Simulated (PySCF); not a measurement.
**Adding and removing an electron: InAt**

RHF-CCSD(T); In cc-pVDZ-PP with ECP28, At cc-pVDZ-PP with ECP60; scalar-relativistic core potentials (PySCF 2.14). Neutral (RHF): singlet (closed shell), Re = 2.890 Å, ωe = 153 cm⁻¹, De = 3.11 eV.

InAt⁺ (UHF): doublet (π ↑), Re = 3.493 Å, ωe = 64.9 cm⁻¹. The energies at the minima are -450.83374 hartree for InAt and -450.53535 for InAt⁺.

Work out the adiabatic ionisation energy, without and with harmonic zero-point energies (1 hartree = 27.2114 eV, 1 eV = 8065.5 cm⁻¹), and the change of the bond length.

At CCSD(T): 0.29839 hartree = 8.120 eV between the minima; the zero-point term (64.9 − 153.0)/2 cm⁻¹ = -0.005 eV makes it 8.114 eV. Re changes by +60.3 pm against the neutral. The electron leaves a π orbital, and the ion is left as a loose complex of an ion and an atom.

Correlated steps freeze 8 core orbitals. Correlated levels converge slowly with the basis: in double zeta they bind strong bonds too weakly, by up to about 1 eV, and carry superposition errors of some tenths. Spin–orbit coupling is left out, which matters for elements this heavy, above all for dissociation energies. Where the molecule has an RHF reference, its open-shell atoms are computed with UHF. States were picked by a PBE0 search and need not be the measured ground states.

Neutral and ion stand on different kinds of reference determinant, which adds to the error of the difference.
